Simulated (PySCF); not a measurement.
C₄H₃NO. Atoms are numbered in the order given.

```xyz
9

N      0.0319    -2.6631     0.0000
C     -0.0180    -1.5035     0.0000
C     -0.0997    -0.0821     0.0000
C     -1.0578     0.8690     0.0000
C      0.0745     1.8659     0.0000
O      1.0141     0.7363     0.0000
H     -2.1427     0.9010     0.0000
H      0.2063     2.4771     0.9066
H      0.2063     2.4771    -0.9066
```

Geometry: B3LYP-D3(BJ)/def2-SVP. This is a generated structure with no PubChem entry under its InChIKey; it may be hypothetical.

The numbers are results of M06-2X/def2-TZVP in PySCF, not measurements.

Isolated molecule, no solvent.

Computed frontier levels, gap, dipole moment and polarisability:
```json
{
  "highest_occupied_level": "-8.77 eV",
  "lowest_empty_level": "-0.74 eV",
  "orbital_gap": "8.03 eV",
  "dipole_moment": "4.66 D",
  "quadrupole, principal values (traceless, Buckingham form, about the centre of nuclear charge)": "-4.34, 1.76, 2.58 D·Å",
  "mean_static_polarisability": "52.5 bohr³ (7.78 Å³)",
  "polarisability_principal_values": "34.2, 43.9, 79.4 bohr³"
}
```
